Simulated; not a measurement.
All-electron atom: the gadolinium ion Gd20+ in [Kr] 4d8.

Calculated with a radial shooting solver on a logarithmic mesh with Libxc functionals: scalar-relativistic Kohn-Sham, PBE, spin-polarised, spherical densities, finite nucleus; open shells are filled with parallel spins first (spin-orbit coupling, left out, can overturn this in heavy ions); Fermi nuclear charge, rms radius 5.1569 fm.

Energy parts (hartree):
part                       energy
total                 -11117.8555
kinetic                11948.3600
electron-nucleus      -26240.2614
Hartree                 3402.8476
exchange-correlation    -228.8017

Orbitals (lengths in bohr, moments of r in powers of bohr; <r^-3> diverges for s and p1/2; r(max) is where P^2 peaks):
| orbital | occ. | eigenvalue (hartree) | <r> | <1/r> | <r^-3> | r(max) |
|---|---|---|---|---|---|---|
| 1s up | 1 | -1860.489 | 0.02191 | 71.64 | - | 0.01392 |
| 1s down | 1 | -1860.489 | 0.02191 | 71.64 | - | 0.01392 |
| 2s up | 1 | -323.5762 | 0.09329 | 16.62 | - | 0.07901 |
| 2s down | 1 | -323.5243 | 0.09329 | 16.62 | - | 0.07901 |
| 2p up | 3 | -290.1163 | 0.08238 | 15.52 | 11420 | 0.06395 |
| 2p down | 3 | -290.0753 | 0.08237 | 15.52 | 11420 | 0.06395 |
| 3s up | 1 | -86.87008 | 0.2438 | 6.115 | - | 0.2240 |
| 3s down | 1 | -86.84577 | 0.2438 | 6.116 | - | 0.2241 |
| 3p up | 3 | -76.50188 | 0.2422 | 5.751 | 2411 | 0.2198 |
| 3p down | 3 | -76.47446 | 0.2422 | 5.751 | 2411 | 0.2198 |
| 3d up | 5 | -62.85901 | 0.2203 | 5.456 | 325.1 | 0.1798 |
| 3d down | 5 | -62.81619 | 0.2203 | 5.456 | 325.0 | 0.1799 |
| 4s up | 1 | -31.65523 | 0.5287 | 2.706 | - | 0.5046 |
| 4s down | 1 | -31.52521 | 0.5289 | 2.705 | - | 0.5045 |
| 4p up | 3 | -28.04871 | 0.5501 | 2.528 | 618.1 | 0.5221 |
| 4p down | 3 | -27.92044 | 0.5504 | 2.526 | 617.3 | 0.5221 |
| 4d up | 5 | -23.07839 | 0.5697 | 2.317 | 76.21 | 0.5301 |
| 4d down | 3 | -22.95231 | 0.5703 | 2.315 | 76.11 | 0.5302 |
| 5s up | 0 | -15.71665 | 0.9936 | 1.407 | - | 0.9896 |
| 5s down | 0 | -15.66188 | 0.9956 | 1.403 | - | 0.9914 |
| 5p up | 0 | -14.29433 | 1.046 | 1.322 | 210.3 | 1.044 |
| 5p down | 0 | -14.24424 | 1.048 | 1.319 | 209.2 | 1.046 |

The highest occupied level is 4d down at -624.56 eV. Spin moment in Bohr magnetons: 2. The spin density at the nucleus is -5.541 e/bohr^3 (1s -0.514, 2s -5.874, 3s -0.194, 4s 1.042). The density falls to 0.001 e/bohr^3 at r = 1.51 bohr. For comparison, the ionisation energy in NIST's Atomic Spectra Database is 639 eV (theoretical). In exact Kohn-Sham theory the highest level is minus the ionisation energy, but local and semilocal functionals leave it too shallow, through self-interaction and a potential that decays too fast; potentials with the right tail come closer. Summed over all electrons, <r^2> = 6.840 bohr^2, which gives a Langevin (diamagnetic) susceptibility term of -5.42 x 10^-6 cm^3/mol.

The run behind this took 0.2 s of wall time on one thread (processor not recorded).
